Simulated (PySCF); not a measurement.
C4F5, charge +1, singlet, geometry from GFN2-xTB (a state made from the parent by changing its charge).

The PySCF input:
```python
from pyscf import gto, scf, dft

mol = gto.Mole()
mol.atom = '''
    F     2.743198    0.804244    0.245972
    C     1.899243   -0.147190    0.458655
    F     2.364052   -1.087245    1.208969
    C     0.640062   -0.098605    0.058325
    C    -0.526683   -0.196664   -0.593644
    F    -0.634069   -0.775430   -1.772718
    C    -1.743915    0.320394   -0.057298
    F    -2.851232    0.235366   -0.660275
    F    -1.801087    0.904442    1.067360
'''
mol.basis = '6-311+g(2d,p)'
mol.charge = 1
mol.spin = 0
mol.verbose = 4
mol.build()

mf = dft.RKS(mol)
mf.xc = 'pbe'
mf = mf.density_fit(auxbasis='def2-universal-jkfit')
mf.kernel()
```

**Question.** What does this run give for the Mulliken (on the basis functions themselves) charges in atom order, HOMO energy?

**Answer.** 
```json
{
  "Mulliken (on the basis functions themselves) charges in atom order": "F1 -0.14, C2 0.64, F3 -0.14, C4 0.64, C5 -0.25, F6 -0.21, C7 0.67, F8 -0.08, F9 -0.12",
  "HOMO energy": "-12.87 eV"
}
```
